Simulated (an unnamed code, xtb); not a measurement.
C3H10BFO: which of two isomers lies lower

We compare a, `[BH3-][O+](C)[C@H](C)F`, a singlet, with b, `[BH3-][O+](CC)CF`, a singlet. Both are isolated molecules in the gas phase, relaxed with r2SCAN-D4/def2-SVP; the shapes shown needn't be the lowest conformers.

a (Å):

```csv
atom,x (Å),y (Å),z (Å)
C,-0.2573,0.8222,2.9859
C,0.8385,0.0704,0.9588
C,-0.0526,0.2954,-0.2294
B,-1.0478,-1.4806,2.0828
F,1.6932,-0.9523,0.7294
O,0.1100,-0.2820,2.1521
H,-0.5880,-2.2791,1.2929
H,-2.0562,-0.8960,1.7097
H,-1.0797,-1.8593,3.2394
H,-0.6641,0.3838,3.9037
H,-1.0309,1.4365,2.4976
H,0.6390,1.4201,3.2083
H,1.4291,0.9649,1.2317
H,-0.5964,-0.6292,-0.4620
H,0.5674,0.5863,-1.0894
H,-0.7774,1.0974,-0.0272
```

b (Å):

```yaml
atoms:
  - { symbol: C, position_ang: [0.9769, -0.0827, 1.7227] }
  - { symbol: C, position_ang: [0.5388, 0.7132, 2.9288] }
  - { symbol: C, position_ang: [-0.6752, 0.5111, 0.0402] }
  - { symbol: B, position_ang: [-1.2977, -1.4795, 1.5368] }
  - { symbol: F, position_ang: [0.2842, 0.9264, -0.8262] }
  - { symbol: O, position_ang: [-0.1352, -0.4973, 0.8689] }
  - { symbol: H, position_ang: [-0.6546, -2.1696, 2.3053] }
  - { symbol: H, position_ang: [-2.0819, -0.7113, 2.0771] }
  - { symbol: H, position_ang: [-1.7454, -2.0568, 0.5630] }
  - { symbol: H, position_ang: [1.6637, 0.4745, 1.0688] }
  - { symbol: H, position_ang: [1.4483, -1.0319, 2.0081] }
  - { symbol: H, position_ang: [0.0606, 1.6661, 2.6548] }
  - { symbol: H, position_ang: [-0.1566, 0.1334, 3.5512] }
  - { symbol: H, position_ang: [1.4294, 0.9547, 3.5293] }
  - { symbol: H, position_ang: [-1.0133, 1.3715, 0.6437] }
  - { symbol: H, position_ang: [-1.5048, 0.0319, -0.4978] }
```

Runs give these differences E(b) − E(a): GFN2-xTB −2.38 kcal/mol; HF/STO-3G +0.71 kcal/mol (at GFN2-xTB geometries); r2SCAN-D4/def2-SVP//GFN2-xTB +0.48 kcal/mol.

Task: Which of the two would you expect CCSD(T)/def2-SVP + ΔMP2/def2-TZVPP electronic energies to favour?

Result: Too close to call at this level: CCSD(T)/def2-SVP + ΔMP2/def2-TZVPP gives E(b) − E(a) = −0.49 kcal/mol.

The same difference at several levels:

```json
{"level": "GFN2-xTB", "geometry": "GFN2-xTB", "E(b) − E(a) (kcal/mol)": "−2.38", "departure from the last row (kcal/mol)": "−1.89", "job, with rough time for the two": "optimisation"}
{"level": "HF/STO-3G", "geometry": "GFN2-xTB", "E(b) − E(a) (kcal/mol)": "+0.71", "departure from the last row (kcal/mol)": "+1.20", "job, with rough time for the two": "single point, 0.3 s"}
{"level": "r2SCAN-D4/def2-SVP//GFN2-xTB", "geometry": "GFN2-xTB", "E(b) − E(a) (kcal/mol)": "+0.48", "departure from the last row (kcal/mol)": "+0.97", "job, with rough time for the two": "single point, 3.3 s"}
{"level": "r2SCAN-D4/def2-SVP", "geometry": "r2SCAN-D4/def2-SVP", "E(b) − E(a) (kcal/mol)": "+0.24", "departure from the last row (kcal/mol)": "+0.73", "job, with rough time for the two": "optimisation, 39 s"}
{"level": "HF/def2-SVP", "geometry": "r2SCAN-D4/def2-SVP", "E(b) − E(a) (kcal/mol)": "−0.92", "departure from the last row (kcal/mol)": "−0.43", "job, with rough time for the two": "part of the CCSD(T) run"}
{"level": "MP2/def2-SVP", "geometry": "r2SCAN-D4/def2-SVP", "E(b) − E(a) (kcal/mol)": "−0.51", "departure from the last row (kcal/mol)": "−0.02", "job, with rough time for the two": "part of the CCSD(T) run"}
{"level": "CCSD(T)/def2-SVP", "geometry": "r2SCAN-D4/def2-SVP", "E(b) − E(a) (kcal/mol)": "−0.50", "departure from the last row (kcal/mol)": "−0.01", "job, with rough time for the two": "single point"}
{"level": "CCSD(T)/def2-SVP + ΔMP2/def2-TZVPP", "geometry": "r2SCAN-D4/def2-SVP", "E(b) − E(a) (kcal/mol)": "−0.49", "departure from the last row (kcal/mol)": "", "job, with rough time for the two": "single point, 57 s"}
```

As drawn, both hold the same kinds of bond in the same numbers. Structure a has 2 methyl groups, b 1.

The largest departure from CCSD(T)/def2-SVP + ΔMP2/def2-TZVPP is that of GFN2-xTB, 1.89 kcal/mol. The last row adds to CCSD(T) the change of the MP2 difference between the two basis sets, here +0.01 kcal/mol.

With thermal terms from frequencies at re-optimised GFN2-xTB minima (ideal gas, soft modes damped towards free rotors, one conformer each, 298.15 K, 1 atm): the zero-point term adds +0.63 kcal/mol; ΔH is +0.03 and ΔG +0.02 kcal/mol.

The correlated steps freeze 6 core orbitals. Mirror images aren't counted in ΔG. Codes used: unnamed code, xtb 6.7.1; the last row on 4 threads of Arm Neoverse V2 on a shared host.
